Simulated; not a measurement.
A set of 12 reactions (ligand exchange), with CCSD(T)/CBS values in kJ/mol:

| reaction | ΔE |
| --- | --- |
| `[SiH3][CH2][AlH][Br]` + `CC(N)O` → `CC(O)N[SiH3]` + `[CH3][AlH][Br]` | -34.0 |
| `CS[SiH2][GeH3]` + `[SiH3][SiH2]S` → `[SiH3][SiH2][S][GeH3]` + `CS[SiH3]` | -32.8 |
| `OB([SiH3])C(F)Cl` + `N[SiH3]` → `OB([SiH3])N[SiH3]` + `FCCl` | -119.9 |
| `O[SiH](F)[SiH2]F` + `OC[SeH]` → `F[SiH2]OC[SeH]` + `O[SiH2]F` | -136.3 |
| `[OH][Ga]([F])[O][SiH3]` + `BCO` → `BCO[SiH3]` + `[OH][Ga]([OH])[F]` | 13.4 |
| `C[SiH2]B[SiH3]` + `NC(O)=S` → `OC(=S)N[SiH3]` + `B[SiH2]C` | -63.8 |
| `C[SiH2]C` + NH₃ → `C[SiH2]N` + CH₄ | -51.5 |
| `C=C([SiH3])S` + `[NH2][Sc]([OH])[O][SiH3]` → `[NH2][Sc]([O][SiH3])[O][SiH3]` + `C=CS` | -110.2 |
| `[SiH3]C[CH2][GeH3]` + `N=C(F)F` → `FC(F)=N[SiH3]` + `C[CH2][GeH3]` | -57.0 |
| `[SiH3][SiH2][SeH]` + `O=CO` → `O=CO[SiH2][SiH3]` + H₂Se | -13.1 |
| `O[Si](O)(F)N[SiH2]Cl` + `C[SiH](N)Cl` → `C[SiH](Cl)N[SiH2]Cl` + `N[Si](O)(O)F` | -0.5 |
| `[SiH3][SiH]1CO1` + `SS` → `SS[SiH]1CO1` + SiH₄ | -68.3 |

Gas-phase electronic energies from the program, PBE0-D4/def2-TZVP geometries. CCSD(T)/CBS is the MP2 limit (def2-TZVPP, def2-QZVPP) plus CCSD(T) − MP2 in def2-TZVPP, frozen cores. This one scheme is used for every species. Functionals use def2-TZVPP. B3LYP here is the variant with VWN-RPA as its local correlation; programs differ in this. For Br, Ga, Ge, Sc, Se outer-core shells are correlated without core-valence functions, which leaves a few kJ/mol of doubt a bond. Scalar relativity is left out up to krypton. One conformer a species, not always the lowest. Close contacts that the SMILES don't draw, and that count in the energies: O···B 1.68 Å in `BCO`.

(1) Give the mean, mean absolute and largest difference (level minus CCSD(T)/CBS, kJ/mol) for: PBE-D4, PBE0-D4, B3LYP-D4, ωB97X-V, ωB97M-V, B2PLYP, PBE, PBE0, HF/def2-TZVPP, CCSD(T)/def2-TZVPP, MP2/def2-QZVPP, SCS-MP2/def2-QZVPP, HF/CBS(def2), CCSD/CBS(def2). (Best estimate.)

The largest T1 diagnostic in the set is 0.016, for `O=CO` (customary mark 0.02).

CCSD(T)/CBS is a level of theory with its own doubt, and the functionals carry their triple-zeta basis error, so these figures describe this set and don't rank the functionals.

## Answers

(1) The program gave:
```csv
level,mean,mean absolute,largest
PBE-D4,10.0,10.0,29.8
PBE0-D4,6.6,6.6,20.0
B3LYP-D4,-0.6,2.9,-6.7
ωB97X-V,1.0,2.4,6.9
ωB97M-V,-0.1,1.5,3.2
B2PLYP,-1.9,2.4,-6.8
PBE,10.5,10.5,32.0
PBE0,7.0,7.0,21.9
HF/def2-TZVPP,-10.8,11.5,-25.8
CCSD(T)/def2-TZVPP,0.1,1.1,4.1
MP2/def2-QZVPP,-3.4,4.6,-10.7
SCS-MP2/def2-QZVPP,-4.8,4.9,-10.6
HF/CBS(def2),-11.7,12.6,-28.6
CCSD/CBS(def2),-1.2,1.6,-4.3
```

Wall-clock times of runs on species here (3 to 14 atoms): PBE-D4/def2-TZVPP single point (48 runs), 0.3 to 16 s each on 2 to 4 threads, plus one NVIDIA H100 GPU for 5 of the runs; wB97X-V/def2-TZVPP single point (48 runs), 0.75 to 14 s each on 2 to 4 threads, plus one NVIDIA H100 GPU for 5 of the runs; CCSD(T)/def2-QZVPP single point (11 runs), 4.8 s to 8 min each on 2 to 4 threads, plus one NVIDIA H100 GPU for 2 of the runs; PBE0-D4/def2-TZVP vibrational analysis (38 runs), 1.7 s to 3 min each on 2 to 4 threads, plus one NVIDIA H100 GPU for 3 of the runs. They ran on various AMD EPYC, Arm Neoverse and Intel Xeon processors (where recorded). Some hosts and some GPUs were shared with other jobs. The program was a development build.
